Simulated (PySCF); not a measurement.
A made-up structure of C₂H₃BS, singlet:

```csv
atom,x (Å),y (Å),z (Å)
B1,0.3398,-1.0931,-0.0464
S2,0.2865,1.1466,1.5399
C3,0.5168,-0.3524,0.9330
C4,-0.3197,0.6015,-0.2955
H5,0.2851,1.0750,-1.0260
H6,-1.3773,0.5333,-0.3163
H7,0.3437,-2.0114,-0.7386
```

It is relaxed with PBE-D4/def2-SVP and then PBE0-D4/def2-TZVP (PySCF 2.14 with density fitting (its default auxiliary sets; JK sets also for MP2 and CCSD(T))). Atoms count as bonded within 1.22 times the sum of their covalent radii (H–H: 0.88 Å). The end point is not checked to be a true minimum.

Does its bonding change? (Judge from chemistry; the calculation decides.)

The calculation gives: Yes. Formed: none; broken: B1–C4.

Where it ends: The first stage lowers the energy by 1.51 eV in 29 steps. It ends as C₂H₃BS ([BH][C]1[CH2][S]1):
```json
{"atom": "B1", "x (Å)": "0.4057", "y (Å)": "-1.6136", "z (Å)": "-0.2840"}
{"atom": "S2", "x (Å)": "0.4292", "y (Å)": "0.6828", "z (Å)": "1.5601"}
{"atom": "C3", "x (Å)": "0.1687", "y (Å)": "-0.3378", "z (Å)": "0.1427"}
{"atom": "C4", "x (Å)": "-0.3444", "y (Å)": "1.0223", "z (Å)": "-0.0252"}
{"atom": "H5", "x (Å)": "0.2029", "y (Å)": "1.6915", "z (Å)": "-0.6826"}
{"atom": "H6", "x (Å)": "-1.4211", "y (Å)": "1.1628", "z (Å)": "-0.0033"}
{"atom": "H7", "x (Å)": "0.6156", "y (Å)": "-2.7116", "z (Å)": "-0.6370"}
```

Labels in which every atom is bracketed show which atoms are joined, not bond orders.

For scale, one of the runs: PBE0-D4/def2-TZVP relaxation, 148 basis functions, launched by `OMP_NUM_THREADS=2 python run.py`. Time: 27 s of wall clock on 2 CPU threads of an AMD EPYC 9R45; the host was shared. Peak host memory: 1.4 GiB.
